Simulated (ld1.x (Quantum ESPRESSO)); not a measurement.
LDA (PZ) TM dataset for zinc (Zn), scalar-relativistic all-electron reference.

| Item | Value |
| --- | --- |
| Element | Zn |
| Generator | ld1.x (Quantum ESPRESSO) 7.5 |
| Type | norm-conserving Troullier–Martins (Kleinman–Bylander form) |
| Functional | LDA (PZ) |
| Relativity | scalar-relativistic |
| Frozen core | [Ne] |
| Valence charge | 20 |
| Reference configuration | 3s2 3p6 3d10 4s1.5 4p0.5 |
| Partial waves | 3s (bound): rc 0.30 bohr; 3p (bound): rc 0.70 bohr; 3d (bound): rc 1.35 bohr |
| Local potential | the d channel |
| Core correction | Bessel-smoothed model core, default radius (core density twice the valence density) |

Occupied shells without a wave of their own: 4p, 4s. They enter only through the test configuration that unscreens the potential, and ld1.x also counts them in the model core charge.

All-electron outer shells of the reference configuration (LDA (PZ), scalar-relativistic, ld1.x):

| shell | level (eV) | outermost node (bohr) | outermost maximum (bohr) |
| --- | --- | --- | --- |
| 2s | -1157.30 | 0.07 | 0.19 |
| 2p | -1004.58 | – | 0.15 |
| 3s | -129.79 | 0.28 | 0.59 |
| 3p | -84.43 | 0.25 | 0.59 |
| 3d | -11.57 | – | 0.56 |
| 4s | -6.99 | 0.85 | 2.06 |
| 4p | -1.81 | 0.92 | 2.93 |

Q: Does this generation succeed?

A: No. ld1.x (Quantum ESPRESSO) 7.5 stopped with "run_pseudo: Errors in PS-KS equation": the pseudo-atom solver did not find the valence states with the expected number of nodes, which is the usual sign of a ghost state. Before that it printed "Warning: n=1, l=0 expected 0 nodes, found 2".

The run behind this lasted 1.8 s of wall time on one thread (processor not recorded).
